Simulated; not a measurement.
Basis-set extrapolation for C₂H₇B₂N (PBE0-D4/def2-TZVP geometry, frozen core). Multiplicity 1, RHF reference.

```
                      def2-TZVPP   def2-QZVPP
                 HF  -183.633813  -183.642606
    MP2 correlation    -0.766560    -0.815389
CCSD(T) correlation    -0.839935      not run
```

Energies in hartree. Use E(X) = E(∞) + A·exp(−7.88·√X) for Hartree–Fock and E(X) = E(∞) + B·X^(−2.97) for correlation, with X = 3 and 4, and add CCSD(T) minus MP2 of the smaller set to the MP2 limit.

What is the CCSD(T) energy at the basis-set limit?

HF limit: -183.642606 + (-0.008793) × 0.13774 = -183.64382. MP2 limit: -0.815389 + (-0.048829) × 0.74074 = -0.85156. Higher-order term: -0.839935 − (-0.766560) = -0.07337. Total: -184.56875 hartree, 59.6 kcal/mol below CCSD(T)/def2-TZVPP.

Wall-clock times of runs on this molecule (12 atoms): PBE0-D4/def2-TZVPP single point, 2.4 s; CCSD(T)/def2-TZVPP single point, 1.9 min. They ran on 4 threads of Arm Neoverse V1. The hosts were shared, so the times are rough. The program was a development build.
